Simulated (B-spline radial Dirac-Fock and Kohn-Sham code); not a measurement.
**Elastic scattering of 100 keV electrons by the free radon atom**

Calculated with an atomic code on a B-spline grid, using relativistic (Dirac) partial waves in the static field of the Dirac-Fock atom with Furness-McCarthy exchange, without polarisation or absorption potentials.

The run's input, task.json:

```json
{"items": [{
  "Z": 86,
  "q": 0,
  "cfg": [[1, 0, 2], [2, 0, 2], [2, 1, 6], [3, 0, 2], [3, 1, 6], [3, 2, 10], [4, 0, 2], [4, 1, 6], [4, 2, 10], [4, 3, 14], [5, 0, 2], [5, 1, 6], [5, 2, 10], [6, 0, 2], [6, 1, 6]],
  "A": 222,
  "rrms": 5.6915,
  "do": "elastic",
  "energies": [[100000, 0]],
  "theta": [0, 1, 2, 3, 5, 7, 10, 15, 20, 25, 30, 40, 50, 60, 70, 80, 90, 100, 110, 120, 130, 140, 150, 160, 170, 180]
}]}
```

Launch: `python xray2_run.py task.json out`

```csv
θ (°),dσ/dΩ (a₀²/sr),Sherman function
0,763,0.000
1,196,0.000
2,41.0,0.000
3,13.7,0.000
5,2.96,0.000
7,1.01,0.000
10,0.316,0.001
15,0.0795,0.003
20,0.0288,0.009
25,0.0132,0.018
30,0.00704,0.027
40,0.00267,0.038
50,0.00132,0.020
60,0.000782,-0.031
70,0.000517,-0.108
80,0.000368,-0.199
90,0.000277,-0.290
100,0.000218,-0.369
110,0.000178,-0.426
120,0.000151,-0.454
130,0.000132,-0.447
140,0.000118,-0.406
150,0.000109,-0.335
160,0.000104,-0.238
170,0.000100,-0.123
180,9.92e-05,0.000
```

The total elastic cross section is 0.928 a₀², the first transport cross section 0.00601 a₀² and the second, weighted with (3/2) sin²θ, 0.0130 a₀². The mean deflection is ⟨1 − cos θ⟩ = 0.00648, and 0.11 % of the collisions scatter beyond 90°.
